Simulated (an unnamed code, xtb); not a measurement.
Isomers of C4H3BF2O2 in order of energy

3 gas-phase structures of C4H3BF2O2, from a drawn sample of its isomers (lower ones may exist). Each was relaxed with GFN2-xTB; where two conformers were screened, the lower at r2SCAN-D4/def2-SVP is listed:

A. `O=C1CC=C(B(F)F)O1`, a singlet
B. `FB(F)Oc1ccco1`, a singlet
C. `O=C1CC(=O)C1B(F)F`, a singlet

**Question.** Make a reasoned guess at their ranking by r2SCAN-D4/def2-SVP single-point energy.

**Answer.** Calculated order at r2SCAN-D4/def2-SVP: B (0.0), A (12.3), C (31.3) kcal/mol.

Energies above the lowest of each column, in kcal/mol; the last columns are at PBE0-D3(BJ)/def2-SVP geometries:

```tsv
structure	GFN2-xTB	HF/STO-3G	r2SCAN-D4/def2-SVP	PBE0-D3(BJ)/def2-SVP	CCSD(T)/def2-SVP + ΔMP2/def2-TZVPP
B	0.0	0.0	0.0	0.0	0.0
A	27.9	23.2	12.3	13.1	11.6
C	49.0	43.8	31.3	30.9	30.2
```

Every level run on B puts it lowest or level with the lowest. Flexible structures stand in one conformer each, not always the lowest. ΔMP2 is the change of the MP2 energy from the smaller to the larger basis.

Programs: unnamed code, xtb 6.7.1.

Wall-clock times with 12 atoms in the input: unnamed code (15 runs), 0.16 to 31 s each. They ran on 4 threads of Arm Neoverse V2. Each time covers all that its run computed. The hosts were shared with other jobs. The unnamed code was a development build.
